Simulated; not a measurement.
```yaml
crystal:
  periodic: [false, false, false]
  atoms:
    - {symbol: Rb, position_ang: [-1.572463, -1.565498, -4.777519]}
    - {symbol: Cl, position_ang: [-1.624589, -1.618752, -1.612044]}
    - {symbol: Rb, position_ang: [-1.632873, -1.629244, 1.599586]}
    - {symbol: Cl, position_ang: [-1.565349, -1.564172, 4.783041]}
    - {symbol: Cl, position_ang: [-1.567565, 1.568419, -4.781027]}
    - {symbol: Rb, position_ang: [-1.630883, 1.633877, -1.597441]}
    - {symbol: Cl, position_ang: [-1.617743, 1.623354, 1.614211]}
    - {symbol: Rb, position_ang: [-1.561688, 1.569781, 4.779615]}
    - {symbol: Cl, position_ang: [1.561486, -1.569168, -4.782716]}
    - {symbol: Rb, position_ang: [1.628042, -1.633962, -1.599279]}
    - {symbol: Cl, position_ang: [1.619789, -1.623108, 1.612221]}
    - {symbol: Rb, position_ang: [1.568590, -1.569224, 4.777634]}
    - {symbol: Rb, position_ang: [1.566386, 1.564809, -4.779720]}
    - {symbol: Cl, position_ang: [1.621702, 1.618663, -1.614379]}
    - {symbol: Rb, position_ang: [1.634906, 1.629527, 1.597123]}
    - {symbol: Cl, position_ang: [1.572262, 1.564719, 4.780685]}
basis:
  gaussian: {orbitals: def2-TZVP, initial_orbitals: start.molden}
hamiltonian: {xc: pbe0, dispersion: d4}
scf: {omitted_lower_state_checks: [starts]}
output: {forces: true, orbitals: {seedname: orbitals}}
```

The file start.molden holds the orbitals of an earlier run on this structure, at another level or in another basis.

```sh
$ dft run in.yaml --threads 4 --pin off --events-out ev --progress --plain --max-ram 6963MiB
```

Q: Does this run fit into the memory that it is given?

A: No. It has 560 basis functions, and the program plans for 10 GiB where 7 GiB are given.

Time and hardware: the PBE0-D4/def2-TZVP single point behind this (16 atoms in its input) lasted 9.5 s of wall time on 4 threads of AMD EPYC 9R45. The host was shared with other jobs. The program was a development build.
